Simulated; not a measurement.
Species: Ds VI. Configuration: [Rn] 5f14 6d(3/2: 3, 5/2: 2). Calculated with a radial shooting solver on a logarithmic mesh with Libxc functionals: Dirac Kohn-Sham, PBE, spin-unpolarised, spherical densities, finite nucleus; Fermi nuclear charge, rms radius 6.05 fm (estimated from 0.836 A^(1/3) + 0.57 fm).

Unscreened Slater integrals over Kohn-Sham orbitals (cm^-1). Large and small components are both included.

integral,value
"F0(6d5/2,6d5/2)",120600
"F2(6d5/2,6d5/2)",65780
"F4(6d5/2,6d5/2)",44726
"F0(6d5/2,6d3/2)",123420
"F2(6d5/2,6d3/2)",67090
"G2(6d5/2,6d3/2)",66777
"G4(6d5/2,6d3/2)",45421
"F0(6d5/2,6p3/2)",134230
"F2(6d5/2,6p3/2)",69037
"G1(6d5/2,6p3/2)",80517
"G3(6d5/2,6p3/2)",51076
"F0(6d5/2,5f7/2)",148300
"F2(6d5/2,5f7/2)",46418
"F4(6d5/2,5f7/2)",23567
"G1(6d5/2,5f7/2)",16198
"G3(6d5/2,5f7/2)",14708
"G5(6d5/2,5f7/2)",11913
"F0(6d3/2,6d3/2)",126520
"F2(6d3/2,6d3/2)",68892
"F0(6d3/2,6p3/2)",138590
"F2(6d3/2,6p3/2)",72888
"G1(6d3/2,6p3/2)",88505
"G3(6d3/2,6p3/2)",55996
"F0(6d3/2,5f7/2)",154660
"F2(6d3/2,5f7/2)",50945
"G3(6d3/2,5f7/2)",17345
"G5(6d3/2,5f7/2)",13896
"F0(6p3/2,6p3/2)",156400
"F2(6p3/2,6p3/2)",86168
"F0(6p3/2,5f7/2)",183760
"F2(6p3/2,5f7/2)",73089
"G2(6p3/2,5f7/2)",33996
"G4(6p3/2,5f7/2)",27355
"F0(5f7/2,5f7/2)",260810
"F2(5f7/2,5f7/2)",132780
"F4(5f7/2,5f7/2)",88427
"F6(5f7/2,5f7/2)",65671

Time and hardware: the calculation behind this took 0.16 s of wall time on one thread (processor not recorded).
